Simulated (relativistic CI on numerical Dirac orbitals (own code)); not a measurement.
**Inner-shell lines of Ac LXVI**

Method of calculation: Dirac-Coulomb-Breit CI, KLI orbitals optimised for each configuration, model QED, unscaled Slater integrals (own radial code, finite nucleus).

CI space (outside the closed core 1s2 2s2 3s2 3p6): 2p⁶3d⁶, 2p⁵3d⁷, 2p⁵3d⁶4s. Levels of other configurations are missing.

The table holds the strongest lines. The upper levels have an inner-shell vacancy. Auger decay, open to those above the ionisation limit, is not computed, and radiative decays to configurations outside the model are missing too. Absolute energies can be off by a few tenths of a per cent, so close lines can change order. LS names give the leading component, which can be well under half, for lower levels too. Brackets number the levels in order of energy.

| λ (Å) | Upper | Lower | A (s⁻¹) | gA (s⁻¹) |
| --- | --- | --- | --- | --- |
| 0.955827 | 2p⁵3d⁷ ³G°5 [55] | 2p⁶3d⁶ ³G5 [8] | 2.03e+15 | 2.23e+16 |
| 0.955334 | 2p⁵3d⁷ ³H°6 [59] | 2p⁶3d⁶ ³H6 [7] | 2.91e+15 | 3.79e+16 |
| 0.954938 | 2p⁵3d⁷ ³D°3 [57] | 2p⁶3d⁶ ⁵D3 [5] | 3.00e+15 | 2.10e+16 |
| 0.954722 | 2p⁵3d⁷ ³F°4 [42] | 2p⁶3d⁶ ³F4 [1] | 4.51e+15 | 4.06e+16 |
| 0.954631 | 2p⁵3d⁷ ¹G°4 [74] | 2p⁶3d⁶ ¹G4 [12] | 2.33e+15 | 2.09e+16 |
| 0.954508 | 2p⁵3d⁷ ³F°3 [104] | 2p⁶3d⁶ ¹G4 [31] | 3.35e+15 | 2.35e+16 |
| 0.953902 | 2p⁵3d⁷ ¹H°5 [94] | 2p⁶3d⁶ ¹I6 [21] | 4.47e+15 | 4.92e+16 |
| 0.953821 | 2p⁵3d⁷ ³D°3 [101] | 2p⁶3d⁶ ³F4 [27] | 4.14e+15 | 2.90e+16 |
| 0.953773 | 2p⁵3d⁷ ³G°4 [93] | 2p⁶3d⁶ ³H5 [20] | 3.91e+15 | 3.52e+16 |
| 0.953679 | 2p⁵3d⁷ ³D°3 [44] | 2p⁶3d⁶ ³F4 [1] | 4.93e+15 | 3.45e+16 |
| 0.953419 | 2p⁵3d⁷ ³F°4 [71] | 2p⁶3d⁶ ³G5 [8] | 4.39e+15 | 3.95e+16 |
| 0.953371 | 2p⁵3d⁷ ³G°5 [69] | 2p⁶3d⁶ ³H6 [7] | 4.34e+15 | 4.77e+16 |
| 0.953233 | 2p⁵3d⁷ ³G°3 [66] | 2p⁶3d⁶ ⁵D4 [4] | 4.54e+15 | 3.18e+16 |
| 0.953211 | 2p⁵3d⁷ ³G°3 [95] | 2p⁶3d⁶ ³H4 [18] | 2.80e+15 | 1.96e+16 |
| 0.772797 | 2p⁵3d⁷ ³F°3 [314] | 2p⁶3d⁶ ¹G4 [12] | 2.88e+15 | 2.02e+16 |
| 0.772595 | 2p⁵3d⁷ ³G°5 [310] | 2p⁶3d⁶ ³H6 [7] | 2.91e+15 | 3.20e+16 |
| 0.772498 | 2p⁵3d⁷ ³I°6 [352] | 2p⁶3d⁶ ¹I6 [21] | 1.87e+15 | 2.43e+16 |
| 0.772011 | 2p⁵3d⁷ ³H°4 [353] | 2p⁶3d⁶ ³H4 [18] | 2.14e+15 | 1.92e+16 |
| 0.771753 | 2p⁵3d⁷ ¹G°4 [372] | 2p⁶3d⁶ ¹G4 [31] | 3.71e+15 | 3.34e+16 |
| 0.771583 | 2p⁵3d⁷ ³G°5 [357] | 2p⁶3d⁶ ¹I6 [21] | 2.65e+15 | 2.92e+16 |

The run behind this took 1.9 s of wall time on one thread (processor not recorded).
